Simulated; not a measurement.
Reactions of `[OH][Zr]([Cl])([Cl])[I]`.

Program: an electronic-structure code. Geometries: PBE0-D4/def2-TZVP. ΔE: electronic, gas phase. CBS: MP2 limit from def2 TZ/QZ plus the TZ coupled-cluster correction, frozen cores. This one scheme is used for every species. def2 core potentials past Kr. For I, Zr outer-core shells are correlated without core-valence functions, which leaves a few kJ/mol of doubt a bond. One conformer a species, not always the lowest. Close contacts that the SMILES don't draw, and that count in the energies: H···Zr 2.73 Å in `CC[N](C)[Zr]([OH])([Cl])[Cl]`.

```tsv
reaction	CCSD(T)/CBS(def2) (kcal/mol)
`[OH][Zr]([Cl])([Cl])[I]` + HCl → `[OH][Zr]([Cl])([Cl])[Cl]` + HI	-1.4
`[OH][Zr]([Cl])([Cl])[I]` + H₂O → `[OH][Zr]([OH])([Cl])[Cl]` + HI	5.6
`[OH][Zr]([Cl])([Cl])[I]` + `CCNC` → `CC[N](C)[Zr]([OH])([Cl])[Cl]` + HI	16.0
`[OH][Zr]([Cl])([Cl])[I]` + HCl → `[Cl][Zr]([Cl])([Cl])[I]` + H₂O	?
`[OH][Zr]([Cl])([Cl])[I]` + NH₃ → `[NH2][Zr]([OH])([Cl])[Cl]` + HI	20.7
```

(1) Fill in the missing values. (An estimate is asked.)

Largest T1 diagnostic: 0.016, for `[OH][Zr]([OH])([Cl])[Cl]`.

Results:

(1) The program gave: `[OH][Zr]([Cl])([Cl])[I]` + HCl → `[Cl][Zr]([Cl])([Cl])[I]` + H₂O: -5.3 kcal/mol.

Wall times of runs on species here: PBE0-D4/def2-TZVP vibrational analysis (10 runs), 0.8 s to 3.5 min each. They ran on 2 to 4 threads of various AMD EPYC and Arm Neoverse processors (where recorded), plus one NVIDIA H100 GPU for one of the runs. Some shared hosts and GPUs; development build.
